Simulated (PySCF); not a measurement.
Gas-phase reaction: 3 GeF₄ + C₄H₈ (isobutene) ⇌ 3 GeH₂F₂ + 2 C₂HF₃

Method: PySCF energies plus ideal-gas RRHO corrections (1 bar). † marks an energy on the PBE0/def2-TZVP geometry and frequencies. MP2 freezes the core. All species are closed-shell singlets. Ge: all electrons, no relativistic terms. GeH₂F₂: computed as isolated molecules; such fragments, hydroxides, amides, oligomers or adducts are transient or little studied in the gas. MP2 isn't extrapolated to the basis-set limit.

MP2/def2-TZVPP† gives ΔH°(298 K) = 1007 kJ.

**Question.** What do PBE/def2-TZVP†, MP2/def2-SVP†, BLYP/def2-TZVP† give?

**Answer.** PBE/def2-TZVP†: 815 kJ; MP2/def2-SVP†: 952 kJ; BLYP/def2-TZVP†: 805 kJ. For scale, ΔH°(298 K) is 1007 kJ at this level, 886 kJ at ωB97M-V/def2-TZVP†, and runs from 543 to 1007 kJ over the 19 levels computed.
